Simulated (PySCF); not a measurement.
A series of related compounds: Cu(acnac)(vtms) (SMILES CC1=CC(C)=[NH]->[Cu]2(<-[CH2]=[CH]->2[Si](C)(C)C)[O]1); SMILES CC1=CC(C)=[NH]->[Cu]2(<-[CH]#[CH]->2)[O]1, C$_{7}$H$_{10}$CuNO; Cu(acnac)(C2Me2) (SMILES CC1=CC(C)=[NH]->[Cu]2([O]1)<-[C](C)#[C]->2C); `CC1=CC(C)=[NH]->[Cu]2(<-[CH2]=[CH2]->2)[O]1`, C$_{7}$H$_{12}$CuNO; Cu(acnac)(CNtBu), C$_{10}$H$_{17}$CuN$_{2}$O; Cu(acnac)(AsMe3) (SMILES CC1=CC(C)=[NH]->[Cu]([O]1)<-[As](C)(C)C).

Level of theory: PBE0-D3(BJ)/def2-SVP geometry, GIAO B3LYP/pcSseg-1 (pcSseg-2 on Cu) shieldings, in PySCF (equivalent nuclei averaged, no relativistic terms, no solvent, a single conformation).

δ = σ(ref) − σ, references computed at the same level: 17O (334.04 ppm) vs H2O.

Q: How does the 63Cu shielding change along the series?

A: 
```json
{"compound": "Cu(acnac)(vtms)", "change": "base", "σ (ppm)": "135", "HOMO–LUMO gap (eV)": "4.93"}
{"compound": "Cu(acnac)(C2H2)", "change": "donor: vtms to C2H2", "σ (ppm)": "-358", "HOMO–LUMO gap (eV)": "4.93"}
{"compound": "Cu(acnac)(C2Me2)", "change": "donor: vtms to C2Me2", "σ (ppm)": "-95", "HOMO–LUMO gap (eV)": "4.95"}
{"compound": "Cu(acnac)(C2H4)", "change": "donor: vtms to C2H4", "σ (ppm)": "114", "HOMO–LUMO gap (eV)": "4.99"}
{"compound": "Cu(acnac)(CNtBu)", "change": "donor: vtms to CNtBu", "σ (ppm)": "420", "HOMO–LUMO gap (eV)": "4.79"}
{"compound": "Cu(acnac)(AsMe3)", "change": "donor: vtms to AsMe3", "σ (ppm)": "788", "HOMO–LUMO gap (eV)": "4.64"}
```

Q: How does the 17O shift change along the series?

A: 
```tsv
compound	change	δ (ppm)	HOMO–LUMO gap (eV)
Cu(acnac)(vtms)	base	329.6	4.93
Cu(acnac)(C2H2)	donor: vtms to C2H2	314.0	4.93
Cu(acnac)(C2Me2)	donor: vtms to C2Me2	343.5	4.95
Cu(acnac)(C2H4)	donor: vtms to C2H4	343.2	4.99
Cu(acnac)(CNtBu)	donor: vtms to CNtBu	378.3	4.79
Cu(acnac)(AsMe3)	donor: vtms to AsMe3	376.4	4.64
```

Relativistic effects, spin–orbit coupling among them, are left out; they matter for As and for the light atoms bonded to it.

Cost: 6 timed runs behind this (B3LYP/pcSseg-1 Cu:pcSseg-2 NMR shielding; inputs of 20 to 34 atoms) took 31 s to 4.9 min of wall time each (median 89 s), on 2 threads of various AMD EPYC and Intel Xeon processors. The hosts were shared with other jobs.
